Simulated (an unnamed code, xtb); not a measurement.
One start relaxed at several levels (xtb for GFN2-xTB, else the unnamed code in def2-TZVP; the unnamed code runs restricted): [Al(Me)(OiPr)]+ (intended: SMILES [CH3][Al+][O]C(C)C), flat 2D drawing taken as the geometry.

```xyz
16

Al     0.3637    -1.1287     0.9093
C     -0.2663    -2.0522     2.0691
H     -0.6951    -2.6810     2.8586
H      0.6846    -2.5920     2.1557
H     -1.2170    -1.5125     1.9824
O     -0.5307     0.0195     0.2193
C      0.0993     0.9431    -0.9404
C     -1.2972     1.7358    -1.0677
C      1.4957     0.1503    -0.8132
H      0.5269     1.5699    -1.7277
H     -2.2412     2.2717    -1.1537
H     -0.8720     2.3591    -1.8504
H     -1.7229     1.1117    -0.2840
H      2.4394    -0.3854    -0.7272
H      1.9214     0.7743    -1.5968
H      1.3113    -0.5835    -0.0333
```
Charge +1, spin multiplicity 1.

Bonds are judged by distance (1.2 times the sum of covalent radii, 1.32 for bridging hydrogen, 1.5 where pieces are held stiffly; atoms across a flat four-ring of two O, N, S or halogen bridges, and doubly bridged s-block atoms, are not joined).

| level | first stationary point | lowering from it (kcal/mol) | final structure | point group | Al–C bonds (Å) | Al–O bonds (Å) | C–C bonds (Å) | lowest mode (cm⁻¹) | rough cost (core-s, shared machine) |
|---|---|---|---|---|---|---|---|---|---|
| GFN2-xTB | minimum | 0.0 | lost C–C, C–H; formed Al–C, O–H (bonds: 2 Al–C, 1 Al–O, 1 C–C, 9 C–H, 1 C–O, 1 H–O) | Cs | 1.967 to 1.973 | 1.897 | 1.313 | 80 | - |
| PBE | very flat minimum (lowest mode 13 cm⁻¹; its symmetry is not resolved) | 0.0 | same bonds | C1 | 1.920 | 1.614 | 1.516 | 13 | 800 |
| PBE0 | minimum | 0.0 | lost C–C; formed Al–C (bonds: 2 Al–C, 1 Al–O, 1 C–C, 10 C–H, 1 C–O) | Cs | 1.914 to 1.925 | 1.884 | 1.456 | 30 | 2000 |

The run left the plane of its flat start without a push: numerical noise or an electronic solution of lower symmetry broke it.
GFN2-xTB: Another start of this set ends 37.3 kcal/mol lower at this level (the intended structure, SMILES [CH3][Al+][O]C(C)C; C1).
PBE0: The intended structure (SMILES [CH3][Al+][O]C(C)C) lies 5.44 kcal/mol higher at this level.
